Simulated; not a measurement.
A set of 12 reactions (isomerisation), with CCSD(T)/CBS values in kJ/mol:

```json
{"reaction": "`CC(C)(C)OC=O` → `CC(=O)OC(C)C`", "ΔE": "-21.7"}
{"reaction": "`[AlH2][CH]1O[SiH2]1` → `C1[O][AlH][SiH2]1`", "ΔE": "-118.4"}
{"reaction": "`C1C[SiH2]1` → `C[Si]C`", "ΔE": "6.0"}
{"reaction": "`[OH][Al]1[CH2][CH2]1` → `[CH3][Al]1[CH2][O]1`", "ΔE": "39.2"}
{"reaction": "`[SiH3]B1CN1` → `CB1N[SiH2]1`", "ΔE": "-139.8"}
{"reaction": "`N[SiH2]C=S` → `NC([SiH3])=S`", "ΔE": "32.0"}
{"reaction": "`O/C=N/BF` → `FC1NBO1`", "ΔE": "74.9"}
{"reaction": "`O[Si]1(F)C=N1` → `O=C1N[SiH]1F`", "ΔE": "66.4"}
{"reaction": "`CC(=N)C#N` → `c1cn[nH]c1`", "ΔE": "-21.1"}
{"reaction": "`N[SiH2]C=S` → `C1N[SiH2]S1`", "ΔE": "-52.7"}
{"reaction": "`C/C=C(\\F)CF` → `F[C@H]1C[C@@H](F)C1`", "ΔE": "2.4"}
{"reaction": "`[CH3][GeH]([NH2])[CH]=O` → `C[N](C)[Ge][OH]`", "ΔE": "-90.1"}
```

Calculated with an electronic-structure code (gas phase, PBE0-D4/def2-TZVP geometries, no zero-point term in ΔE). CCSD(T)/CBS adds triple-zeta CCSD(T) − MP2 to the extrapolated MP2 energy (def2 sets, frozen cores). Double bonds are as drawn, so ΔE can hold a change between cis and trans. Functionals use def2-TZVPP. B3LYP here is the variant with VWN-RPA as its local correlation; programs differ in this. For Ge outer-core shells are correlated without core-valence functions, which leaves a few kJ/mol of doubt a bond. Scalar relativity is left out up to krypton. Each species was taken in one conformer, which may not be the lowest.

**Question.** Give the mean, mean absolute and largest difference (level minus CCSD(T)/CBS, kJ/mol) for: PBE-D4, PBE0-D4, B3LYP-D4, ωB97X-V, ωB97M-V, r2SCAN, HF/def2-TZVPP, MP2/def2-TZVPP, SCS-MP2/def2-TZVPP, CCSD/def2-TZVPP, HF/def2-QZVPP, MP2/def2-QZVPP, HF/CBS(def2), MP2/CBS(def2). (Best estimate.)

**Answer.** Computed: 
```json
{"level": "PBE-D4", "mean": "-10.8", "mean absolute": "14.2", "largest": "-49.2"}
{"level": "PBE0-D4", "mean": "-11.1", "mean absolute": "13.4", "largest": "-39.3"}
{"level": "B3LYP-D4", "mean": "-2.6", "mean absolute": "10.2", "largest": "-26.7"}
{"level": "ωB97X-V", "mean": "-5.9", "mean absolute": "10.6", "largest": "-18.5"}
{"level": "ωB97M-V", "mean": "-4.3", "mean absolute": "4.6", "largest": "-10.9"}
{"level": "r2SCAN", "mean": "-5.8", "mean absolute": "11.1", "largest": "-30.0"}
{"level": "HF/def2-TZVPP", "mean": "7.4", "mean absolute": "12.1", "largest": "39.5"}
{"level": "MP2/def2-TZVPP", "mean": "-0.1", "mean absolute": "6.0", "largest": "12.0"}
{"level": "SCS-MP2/def2-TZVPP", "mean": "3.3", "mean absolute": "4.6", "largest": "14.0"}
{"level": "CCSD/def2-TZVPP", "mean": "2.5", "mean absolute": "4.3", "largest": "16.9"}
{"level": "HF/def2-QZVPP", "mean": "7.4", "mean absolute": "11.9", "largest": "38.3"}
{"level": "MP2/def2-QZVPP", "mean": "-1.1", "mean absolute": "5.7", "largest": "-16.9"}
{"level": "HF/CBS(def2)", "mean": "7.4", "mean absolute": "11.9", "largest": "38.1"}
{"level": "MP2/CBS(def2)", "mean": "-1.9", "mean absolute": "6.5", "largest": "-20.7"}
```

The largest T1 diagnostic in the set is 0.018, for `NC([SiH3])=S` (customary mark 0.02).

CCSD(T)/CBS is a level of theory with its own doubt, and the functionals carry their triple-zeta basis error, so these figures describe this set and don't rank the functionals.

Wall-clock times of runs on species here (7 to 17 atoms): PBE-D4/def2-TZVPP single point (23 runs), 1.2 to 6.5 s each on 2 to 4 threads, plus one NVIDIA H100 GPU for 2 of the runs; B3LYP-D4/def2-TZVPP single point (23 runs), 1.9 to 13 s each on 2 to 4 threads, plus one NVIDIA H100 GPU for 2 of the runs; B97M-V/def2-TZVPP single point (21 runs), 3.8 to 16 s each on 2 to 4 threads, plus one NVIDIA H100 GPU for 2 of the runs; wB97M-V/def2-TZVPP single point (23 runs), 4.6 to 25 s each on 2 to 4 threads, plus one NVIDIA H100 GPU for 2 of the runs; PBE0-D4/def2-TZVP relaxation (23 runs), 11 s to 5.6 min each on 2 to 4 threads, plus one NVIDIA H100 GPU for 2 of the runs; PBE0-D4/def2-TZVP vibrational analysis (19 runs), 52 s to 4.8 min each on 2 to 4 threads. They ran on various AMD EPYC, Arm Neoverse and Intel Xeon processors (where recorded). Some hosts and some GPUs were shared, and the program was a development build.
